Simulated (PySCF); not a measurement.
Ga(H)2(OH)(NH3) (GaH6NO), SMILES N.[OH][GaH2] (of its parts, which are bonded in the computed structure), neutral, multiplicity 1. Atoms are numbered in the order given.

```xyz
9

Ga    -0.4384     0.2882     0.0000
H     -1.1865     0.4091     1.3855
H     -1.1865     0.4091    -1.3855
O      1.3353     0.7839     0.0000
H      1.5333     1.7242     0.0000
N      0.3162    -1.6877     0.0000
H      1.3130    -1.4462     0.0000
H      0.1106    -2.2440    -0.8294
H      0.1106    -2.2440     0.8294
```
Charge 0, spin multiplicity 1.

Geometry optimised at ωB97X-D3(BJ)/def2-SVP.

Level of theory: PySCF with TDDFT-PBE0/def2-SVPD.

Vertical excitations.  State labels are in the subgroup Cs.

| state | symmetry | energy (eV) | λ (nm) | f | main pairs |
|---|---|---|---|---|---|
| S1 | A" | 5.79 | 214 | 0.005 | HOMO→LUMO 95 % |
| S2 | A" | 6.13 | 202 | 0.006 | HOMO→LUMO+1 93 % |
| S3 | A' | 7.05 | 176 | 0.058 | HOMO−1→LUMO 98 % |
| S4 | A" | 7.17 | 173 | 0.058 | HOMO→LUMO+2 89 % |
| S5 | A" | 7.27 | 171 | 0.002 | HOMO−2→LUMO 86 % |
| S6 | A' | 7.39 | 168 | 0.085 | HOMO−1→LUMO+1 94 % |
| S7 | A" | 7.51 | 165 | 0.145 | HOMO→LUMO+3 60 %, HOMO−2→LUMO+1 30 % |
| S8 | A" | 7.63 | 163 | 0.013 | HOMO−2→LUMO+1 37 %, HOMO→LUMO+3 34 %, HOMO→LUMO+5 18 % |
| S9 | A' | 7.85 | 158 | 0.019 | HOMO→LUMO+4 99 % |
| S10 | A" | 7.95 | 156 | 0.001 | HOMO→LUMO+5 72 %, HOMO−2→LUMO+1 22 % |
| T1 | A" | 5.60 | 221 | 0 | HOMO→LUMO 68 %, HOMO→LUMO+1 28 % |
| T2 | A" | 5.84 | 212 | 0 | HOMO→LUMO+1 65 %, HOMO→LUMO 28 % |
| T3 | A' | 6.70 | 185 | 0 | HOMO−1→LUMO 55 %, HOMO−1→LUMO+1 38 % |
| T4 | A" | 6.75 | 184 | 0 | HOMO→LUMO+3 43 %, HOMO→LUMO+2 41 % |
Triplets are in the Tamm–Dancoff approximation, which puts them higher than full response would, so one can lie above its singlet here.
